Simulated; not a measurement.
`B[SiH2]SC#N` + `N[SiH2]F` → `BN[SiH2]F` + `N#CS[SiH3]`  (cleavage of the B–Si bond)

Program: an electronic-structure code. Geometries: PBE0-D4/def2-TZVP. ΔE: electronic, gas phase. CBS: MP2 limit from def2 TZ/QZ plus the TZ coupled-cluster correction, frozen cores. DFT in def2-TZVPP. One conformer a species, not always the lowest. Close contacts that the SMILES don't draw, and that count in the energies: S···B 2.08 Å in `B[SiH2]SC#N`.

Question: Is it downhill or uphill in electronic energy at CCSD(T)/CBS, and by how much? (An estimate is asked.)

Answer: the program gave: Downhill: ΔE = -144.5 kJ/mol.

Question: What do these levels give: LDA (SPW92), BHLYP, CAM-B3LYP, CCSD/def2-SVP, HF/def2-QZVPP, MP2/CBS(def2)? (Estimate.)

Answer: Computed: LDA (SPW92) -104.5, BHLYP -168.4, CAM-B3LYP -158.3, CCSD/def2-SVP -168.1, HF/def2-QZVPP -204.5, MP2/CBS(def2) -141.1 kJ/mol.

Largest T1 diagnostic among the species: 0.015.

Leaving LDA and LC-ωPBE aside and taking each functional with its dispersion term where it has one, the values, not all of them listed here, spread over 49.8 kJ/mol, from BHLYP-D4 to PBE-D4. LDA lies +13.0 kJ/mol from PBE without D4. At CCSD(T), def2-SVP lies −17.9 kJ/mol from the extrapolated value and def2-TZVPP −2.9 kJ/mol. From PBE to PBE0 (25 % exact exchange), in def2-TZVPP and without D4, ΔE moves by −11.5 kJ/mol.

Wall-clock times of runs on species here (7 to 9 atoms): CCSD(T)/def2-SVP single point (4 runs), 1 to 4.8 s each; PBE0-D4/def2-TZVP vibrational analysis (4 runs), 43 s to 3.3 min each. They ran on 2 threads of various Arm Neoverse and Intel Xeon processors (where recorded). Some hosts were shared with other jobs. The program was a development build.
